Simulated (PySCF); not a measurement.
## Polarisability and C₆ of Po²⁺ (polonium, charge +2)

[Xe] 4f14 5d10 6s2 6p2, high-spin 3P determinant. Calculation: PySCF 2.14, in aug-cc-pVQZ-PP with ECP60MDF; a scalar-relativistic core potential. Coupled (time-dependent) response in atomic units; α is the mean over directions.

```tsv
method	mean α (bohr³)	α xx, yy, zz	C₆ (like pair)	S(−4)
BLYP	16.43	15.03, 17.13, 17.13	126.8	57.76
TPSS	16.56	15.20, 17.24, 17.24	129.3	57.19
```

S(−4) is the Cauchy moment in α(ω) = α(0) + S(−4) ω² + …

Spin-orbit coupling is absent.

α(iu) at TPSS:

| u (hartree) | α(iu) (bohr³) |
| --- | --- |
| 0 | 16.56 |
| 0.0500 | 16.41 |
| 0.100 | 16.01 |
| 0.200 | 14.60 |
| 0.300 | 12.83 |
| 0.500 | 9.517 |
| 0.750 | 6.695 |
| 1.00 | 4.984 |
| 1.50 | 3.159 |
| 2.00 | 2.229 |
| 3.00 | 1.297 |
| 5.00 | 0.5891 |

A single London oscillator, α(iu) = α/(1 + u²/ω²), gives C₆ = (3/4) ω α². Matching the computed C₆ needs ω = 4 × 129.3 / (3 × 16.56²) = 0.629 hartree.

For an ion, C₆ is the dispersion term alone; charge-induced terms of lower order in 1/R come first.

The components differ because the open shell of this determinant is not spherical; for a pure term their mean is the scalar polarisability.

Energies and moments cover only the electrons outside the core potential. Spin-orbit coupling is strong in this species (close to jj coupling), so the high-spin LS determinant is a model state, not a physical level.
